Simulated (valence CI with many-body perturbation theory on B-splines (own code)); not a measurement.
Ds95+: E2 decay

Level of theory: relativistic CI+MBPT: five valence electrons over a frozen Dirac-Fock core [Ne], radial functions for each j: 11 s, 11 p, 10 d, 8 f, 5 g, 2 h, with the one-electron correlation potential Σ1, the two-electron term Σ2, the three-electron term Σ3, Breit, model QED; selected CI, second order for the rest, scaled by the run's own slope (own B-spline code, finite nucleus).

The last digits are not significant, and no measured levels were compared; by estimate large intervals hold to a few tenths of a per cent, small ones and those within an open d or f shell to about a per cent. Among the levels kept, up to 3900 cm⁻¹ of a level comes from second order outside the variational space, and about a tenth of that is noise between levels of different J, which matters for small intervals.

Lines 51 to 68 of 68 in falling wavelength, among levels below 505.42 Ry, chosen from the decays that carry over 1 % of a level's rate. Wavelengths and rates use the calculated energies. Electric multipoles are in the length gauge, E1 and E2 with the static RPA response of the core. S is in atomic units (e²a₀⁴ for E2 and M2, e²a₀⁶ for E3), for M1 in squared Bohr magnetons. Weak lines are less certain than strong ones. Lines between different terms over intervals too small for the method are left out, as are lines whose strength nearly cancels.

Levels are named by their leading jj configuration (3d3/2^4 stands for four electrons in 3d with j = 3/2), which in mixed levels can hold well under half, so a name can repeat and another be missing. Letters in brackets count levels of one name in rising energy.

```csv
λ vac (nm),Upper,Lower,Type,A (s⁻¹),S (a.u.)
0.3631,(3s 3p1/2^2 3d3/2 3d5/2) J=9/2,(3s^2 3p1/2^2 3d5/2) J=5/2,E2,3.80e+10,2.14e-04
0.3624,(3s 3p1/2^2 3d3/2 3d5/2) J=5/2 [b],(3s^2 3p1/2^2 3d5/2) J=5/2,E2,3.90e+10,1.31e-04
0.3608,(3s 3p1/2^2 3d3/2 3d5/2) J=3/2 [b],(3s^2 3p1/2^2 3d5/2) J=5/2,E2,3.55e+10,7.75e-05
0.3597,(3s 3p1/2^2 3d3/2 3d5/2) J=1/2,(3s^2 3p1/2^2 3d5/2) J=5/2,E2,3.94e+10,4.24e-05
0.3595,(3s 3p1/2^2 3d3/2^2) J=1/2,(3s^2 3p1/2^2 3d3/2) J=3/2,E2,4.83e+10,5.18e-05
0.3165,(3s 3p1/2^2 3d3/2 3d5/2) J=5/2 [a],(3s^2 3p1/2^2 3d3/2) J=3/2,E2,2.98e+10,5.08e-05
0.3161,(3s 3p1/2^2 3p3/2 3d5/2) J=7/2 [a],(3s^2 3p1/2^2 3p3/2) J=3/2,E2,6.28e+10,1.42e-04
0.3154,(3s 3p1/2^2 3p3/2 3d5/2) J=3/2 [a],(3s^2 3p1/2^2 3p3/2) J=3/2,E2,1.22e+11,1.36e-04
0.3149,(3s 3p1/2^2 3d5/2^2) J=5/2,(3s^2 3p1/2^2 3d5/2) J=5/2,E2,6.45e+10,1.07e-04
0.3142,(3s 3p1/2^2 3d3/2 3d5/2) J=5/2 [b],(3s^2 3p1/2^2 3d3/2) J=3/2,E2,1.03e+11,1.69e-04
0.3140,(3s 3p1/2^2 3d5/2^2) J=7/2,(3s^2 3p1/2^2 3d5/2) J=5/2,E2,2.13e+11,4.65e-04
0.3135,(3s 3p1/2^2 3d3/2 3d5/2) J=7/2 [b],(3s^2 3p1/2^2 3d3/2) J=3/2,E2,1.22e+11,2.65e-04
0.3132,(3s 3p1/2^2 3d5/2^2) J=3/2,(3s^2 3p1/2^2 3d5/2) J=5/2,E2,1.78e+11,1.91e-04
0.3130,(3s 3p1/2^2 3d3/2 3d5/2) J=3/2 [b],(3s^2 3p1/2^2 3d3/2) J=3/2,E2,1.22e+11,1.30e-04
0.3126,(3s 3p1/2^2 3p3/2 3d5/2) J=1/2,(3s^2 3p1/2^2 3p3/2) J=3/2,E2,1.04e+11,5.53e-05
0.3122,(3s 3p1/2^2 3d3/2 3d5/2) J=1/2,(3s^2 3p1/2^2 3d3/2) J=3/2,E2,1.36e+11,7.20e-05
0.3109,(3s 3p1/2^2 3d5/2^2) J=1/2,(3s^2 3p1/2^2 3d5/2) J=5/2,E2,1.15e+11,5.95e-05
0.2111,(3s^2 3p1/2^2 4p1/2) J=1/2,(3s^2 3p1/2^2 3p3/2) J=3/2,E2,2.19e+12,1.64e-04
```

Cost: the run behind this took 2.6 min (wall time) on one thread of Arm Neoverse V2. The host was shared with other jobs, which can slow a run.
